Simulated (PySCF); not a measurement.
Ligand exchange on a metal centre used in film growth or etching (Zn NH2-N(CH3)2). Isolated molecules, 0 K electronic values unless said otherwise. One relaxed conformer stands for each flexible species; it need not be the lowest.

The HOMO from two functionals at the same geometries (PBE-D3(BJ)/def2-SVP), both in PySCF: PBE-D3(BJ)/def2-TZVP and B3LYP-D3(BJ)/def2-TZVP. B3LYP has the VWN-RPA correlation part, as in Gaussian. 

| species | PBE-D3(BJ)/def2-TZVP (eV) |
|---|---|
| 0 of 2 NH2 replaced by N(CH3)2 ([Zn(NH2)2]) | -5.53 |
| 1 of 2 NH2 replaced by N(CH3)2 ([Zn(NH2)(N(CH3)2)]) | -4.48 |
| 2 of 2 NH2 replaced by N(CH3)2 ([Zn(N(CH3)2)2]) | -4.51 |

What does B3LYP-D3(BJ)/def2-TZVP give for each?


- 0 of 2 NH2 replaced by N(CH3)2 ([Zn(NH2)2]): -6.63
- 1 of 2 NH2 replaced by N(CH3)2 ([Zn(NH2)(N(CH3)2)]): -5.52
- 2 of 2 NH2 replaced by N(CH3)2 ([Zn(N(CH3)2)2]): -5.54
Over these rows, drawn at random from the members with no instability flagged (it was tested for open shells, ions and some series alone), PBE minus B3LYP-D3(BJ): mean +1.05 eV, from +1.03 eV to +1.10 eV.
